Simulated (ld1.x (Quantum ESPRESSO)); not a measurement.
## silicon: RRKJ pseudisation with PBE, fully relativistic reference atom.

ld1.x (Quantum ESPRESSO) 7.5 input, shortened:

```
&input
   title='Si', zed=14., rel=2, dft='PBE', iswitch=3,
   config='[Ne] 3s2 3p2', rel_dist='average'
 /
 &inputp
   pseudotype=2, tm=.false., rho0=0.005, lloc=-1, rcloc=0.60,
   nlcc=.false.
 /
2
2S  1  0   2.00   0.00  0.80  0.80  0.0
2P  2  1   6.00   0.00  1.00  1.00  0.0
 &test
   configts(1)='2s2 2p6 3s2 3p2'
 /
```

Open shells are filled in proportion to 2j + 1 (rel_dist='average').

Occupied shells without a wave of their own: 3p, 3s. They enter only through the test configuration that unscreens the potential.

All-electron outer shells of the reference configuration (PBE, scalar-relativistic, ld1.x):

```tsv
shell	level (eV)	outermost node (bohr)	outermost maximum (bohr)
1s	-1785.94	–	0.07
2s	-139.50	0.15	0.45
2p	-95.56	–	0.39
3s	-10.81	0.72	1.80
3p	-4.08	0.72	2.17
```

Problem. Does the generator finish with these settings?

Solution. Yes, a potential is produced.

Problem. Estimate the cutoffs (Ry, on a coarse ladder) from which the occupation-weighted sum of valence levels, in a spherical-Bessel basis at the reference potential, stays within 10 and 1 mRy of its value at 400 Ry.

Solution. 260 Ry and 300 Ry.

Problem. What does a ghost test show?

Solution. No extra level below or beside the all-electron valence levels (s, p1/2, p3/2, d, f tested).

Problem. Tests: 2s2 2p6 3s2 3p1; 2s2 2p6 3s2 3p0; 2s2 2p6 3s1 3p0; 2s2 2p6 3s0 3p0; 2s2 2p6 3s2 3p1.5; 2s2 2p6 3s2 3p2.3; 2s2 2p6 3s1 3p2. Which has the largest error in its energy relative to the reference configuration, and how large is it?

Solution. 2s2 2p6 3s0 3p0, with +2132 meV (all-electron minus pseudo) on +102.86 eV.

Cost: the calculation behind this took 1.9 s (wall time) on one thread (processor not recorded).
